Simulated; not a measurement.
Reactions of C3H6F2Ge, SMILES `C=C[CH2][GeH]([F])[F]`.

Calculated with an electronic-structure code (gas phase, PBE0-D4/def2-TZVP geometries, no zero-point term in ΔE). CCSD(T)/CBS is the MP2 limit (def2-TZVPP, def2-QZVPP) plus CCSD(T) − MP2 in def2-TZVPP, frozen cores. This one scheme is used for every species, atoms too. Functionals use def2-TZVPP. No spin–orbit coupling; open shells (•) take unrestricted orbitals. Spin–orbit coupling would lower the free atoms: a little for C, F; clearly for Ge. For Br, Ge outer-core shells are correlated without core-valence functions, so the limit isn't a true one: a few kJ/mol of doubt a bond, and 10 to 20 or more in all where bonds break to atoms. Scalar relativity is left out up to krypton. One conformer a species, not always the lowest.

| reaction | B2PLYP (kJ/mol) | HF/CBS(def2) (kJ/mol) | ωB97X-V (kJ/mol) | r2SCAN-D4 (kJ/mol) |
| --- | --- | --- | --- | --- |
| `C=C[CH2][GeH]([F])[F]` + HBr → `C=CCBr` + `[F][GeH2][F]` | 51 | 45 | 55 | 56 |
| `C=C[CH2][GeH]([F])[F]` → 3 C• + 2 F• + Ge• + 6 H• | 4667 | 3488 | 4721 | 4727 |
| `C=C[CH2][GeH]([F])[F]` + `C=CC=N` → `C=CC=CC=N` + `[CH3][GeH]([F])[F]` | -56 | -53 | -46 | -62 |
| `C=C[CH2][GeH]([F])[F]` + CH₃NH₂ → `C[NH][GeH]([F])[F]` + `C=CC` | -29 | -38 | -28 | -26 |

(1) Give the CCSD(T)/CBS values in the same order. (An estimate is asked.)

Largest T1 diagnostic: 0.012, for `C=CC=CC=N`.

Answers

(1) The program gave: 58, 4722, -48, -26 kJ/mol.

Wall times of runs on species here: PBE0-D4/def2-TZVP vibrational analysis (9 runs), 3.5 s to 2.4 min each. They ran on 2 to 4 threads of various AMD EPYC, Arm Neoverse and Intel Xeon processors (where recorded), plus one NVIDIA H100 GPU for one of the runs. Some shared hosts and GPUs; development build.
